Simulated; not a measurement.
`[CH3][AlH][S][GeH3]` + HCl → `[CH3][AlH][Cl]` + `[SH][GeH3]`  (ligand exchange at the Al–S bond)

Computed with an electronic-structure code on PBE0-D4/def2-TZVP structures; ΔE is electronic, products minus reactants. CCSD(T)/CBS adds triple-zeta CCSD(T) − MP2 to the extrapolated MP2 energy (def2 sets, frozen cores). This one scheme is used for every species. Functionals use def2-TZVPP. B3LYP here is the variant with VWN-RPA as its local correlation; programs differ in this. HSE06 is defined as in plane-wave codes. For Ge outer-core shells are correlated without core-valence functions, which leaves a few kJ/mol of doubt a bond. Scalar relativity is left out up to krypton. One conformer a species, not always the lowest.

```csv
level,ΔE (kcal/mol),difference from CCSD(T)/CBS
LDA (SPW92),-9.2,0.7
PBE-D4,-9.4,0.5
revPBE-D4,-9.1,0.8
BLYP-D4,-10.5,-0.6
r2SCAN-D4,-10.6,-0.7
B97M-V,-11.0,-1.1
PBE0-D4,-9.7,0.2
B3LYP-D4,-10.8,-0.9
r2SCANh-D4,-10.7,-0.8
r2SCAN0-D4,-10.7,-0.8
HSE06-D4,-9.7,0.2
BHLYP-D4,-11.1,-1.2
CAM-B3LYP-D4,-11.6,-1.7
ωB97M-V,-11.0,-1.1
B2PLYP,-11.8,-1.9
PBE-QIDH,-10.4,-0.5
revPBE,-11.6,-1.7
BLYP,-13.2,-3.3
r2SCAN,-11.0,-1.1
PBE0,-11.0,-1.1
B3LYP,-13.1,-3.2
r2SCANh,-11.1,-1.2
r2SCAN0,-11.2,-1.3
BHLYP,-13.4,-3.5
CAM-B3LYP,-13.0,-3.1
LC-ωPBE,-11.4,-1.5
HF/def2-SVP,-15.0,-5.1
MP2/def2-SVP,-10.8,-0.9
CCSD/def2-SVP,-11.6,-1.7
CCSD(T)/def2-SVP,-11.0,-1.1
MP2/def2-TZVPP,-9.5,0.4
SCS-MP2/def2-TZVPP,-10.5,-0.6
CCSD/def2-TZVPP,-10.6,-0.7
CCSD(T)/def2-TZVPP,-9.8,0.1
HF/def2-QZVPP,-14.8,-4.9
MP2/def2-QZVPP,-9.7,0.2
SCS-MP2/def2-QZVPP,-10.7,-0.8
HF/CBS(def2),-14.8,-4.9
MP2/CBS(def2),-9.7,0.2
CCSD/CBS(def2),-10.7,-0.8
CCSD(T)/CBS,-9.9,0
```

Largest T1 diagnostic among the species: 0.011.

At CCSD(T), def2-SVP lies −1.1 kcal/mol from the extrapolated value and def2-TZVPP +0.1 kcal/mol. In def2-TZVPP, CCSD(T) changes the Hartree–Fock value by +4.7 kcal/mol (the triples alone add +0.8 kcal/mol) and MP2 changes it by +5.0 kcal/mol.

CCSD(T)/CBS has its own doubt, a few kJ/mol and more with outer-core shells, so smaller differences from it don't rank the levels.

Wall times of runs on species here (2 to 11 atoms): CCSD(T)/def2-QZVPP single point, 0.95 s on 2 threads; PBE-D4/def2-TZVPP single point (4 runs), 0.25 to 2.7 s each on 2 to 4 threads; CAM-B3LYP-D4/def2-TZVPP single point (4 runs), 0.25 to 4.6 s each on 2 to 4 threads; r2SCANh-D4/def2-TZVPP single point (4 runs), 0.6 to 5 s each on 2 to 4 threads; wB97M-V/def2-TZVPP single point (4 runs), 0.8 to 14 s each on 2 to 4 threads; PBE0-D4/def2-TZVP vibrational analysis (4 runs), 1.5 s to 1.8 min each on 2 to 4 threads. The processor was Arm Neoverse V2 (where recorded). Some hosts were shared, so the times are rough. The program was a development build.
